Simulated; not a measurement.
Someone proposes this structure and relaxes it. [disilylmethane]+ (intended: bonds 2 C–H, 2 C–Si, 6 H–Si), bond Si3-H10 stretched by 1.4 A.

```xyz
11

Si     1.4637     0.6747    -0.1012
C      0.2491    -0.7803    -0.2440
Si    -1.5789    -0.2998    -0.0435
H      2.8414     0.1984    -0.2700
H      1.1709     1.6634    -1.1411
H      1.3331     1.2964     1.2182
H      0.5035    -1.5303     0.5055
H      0.3853    -1.2630    -1.2122
H     -1.9508     0.6636    -1.0817
H     -1.9887     0.8665     2.5404
H     -2.4287    -1.4894    -0.1701
```
Charge +1, spin multiplicity 2.

Question: Describe the outcome of relaxing it with PBE0/def2-TZVP, unrestricted as run.

Answer: After 25 energy evaluations the energy has fallen by 52.4 kcal/mol and the intended bonds are there. Against the start: Newly counted as bonds: Si3–H10 (2.86 → 1.48 Å). The end point (C2): minimum.

Final geometry:
```xyz
11

Si     1.2731     0.7508     0.1036
C      0.2608    -0.9164    -0.1689
Si    -1.4810    -0.0193     0.0315
H      2.4620     0.1649    -0.5958
H      0.6473     1.8693    -0.6300
H      1.4202     0.9656     1.5519
H      0.5452    -1.6250     0.6098
H      0.3056    -1.3666    -1.1612
H     -1.8517     0.5567    -1.2709
H     -1.4490     0.9435     1.1506
H     -2.1325    -1.3233     0.3798
```

Another start of this set ends 18.6 kcal/mol lower at this level (CH5Si + H3Si, closest contact Si···Si 2.67 Å; Cs). At the end point <S²> = 0.76. Bonds are judged by distance (1.2 times the sum of covalent radii, 1.32 for bridging hydrogen, 1.5 where pieces are held stiffly; atoms across a flat four-ring of two O, N, S or halogen bridges, and doubly bridged s-block atoms, are not joined).
